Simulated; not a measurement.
Name a neutral molecule of C, F and H with ideal-gas entropy at 298 K and 1 bar (rigid rotor, harmonic PBE0-D4/def2-TZVP) between 309 and 325 J/(mol·K) and LUMO energy (B3LYP/def2-TZVPP) between -0.95 and -0.65 eV (PBE0-D4/def2-TZVP geometry).

`Fc1ccccc1F` (320 J/(mol·K), -0.82 eV); `C=C(F)C(F)F` (321 J/(mol·K), -0.73 eV); `F/C=C/C(F)F` (323 J/(mol·K), -0.65 eV); `Fc1cccc(F)c1` (320 J/(mol·K), -0.85 eV); `FC1=C[C@H](F)[C@H]1F` (325 J/(mol·K), -0.79 eV); `FC1=CCC1(F)F` (322 J/(mol·K), -0.66 eV). Other molecules can fit too; these were computed, each in one conformer that needn't be the lowest.

B3LYP here is the variant with VWN-RPA as its local correlation; programs differ in this.

Wall times of runs on species here: PBE0-D4/def2-TZVP vibrational analysis (6 runs), 81 s to 2.9 min each. They ran on 2 to 4 threads of various AMD EPYC and Arm Neoverse processors, plus one NVIDIA H100 GPU for 2 of the runs. Shared hosts and GPUs; development build.
